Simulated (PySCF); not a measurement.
Ga2(mu-F)2(F)4 (F₆Ga₂), SMILES [F][Ga]([F])[F].[F][Ga]([F])[F] (of the two monomers; the molecule is their bridged dimer), neutral, multiplicity 1.

The structure is a stationary point at B3LYP-D3(BJ)/def2-SVP. The isomer is the one that the SMILES or the coordinates give; other isomers of the formula were not compared.

Computed with PBE/def2-TZVP in PySCF.

Symmetry labels are those of the subgroup D2h that the program uses (full group D2h).

Computed valence orbital energies around the gap with their symmetry:
```
orbital  symmetry  energy (eV)
-------  --------  -----------
HOMO−7        B3u       -10.23
HOMO−6        B2g       -10.04
HOMO−5         Ag       -10.01
HOMO−4        B1u        -9.93
HOMO−3         Au        -9.87
HOMO−2        B1g        -9.84
HOMO−1        B2u        -9.79
HOMO          B3g        -9.78
LUMO           Ag        -3.64
LUMO+1        B1u        -2.35
LUMO+2        B3u        -1.09
LUMO+3        B2g         0.25
```
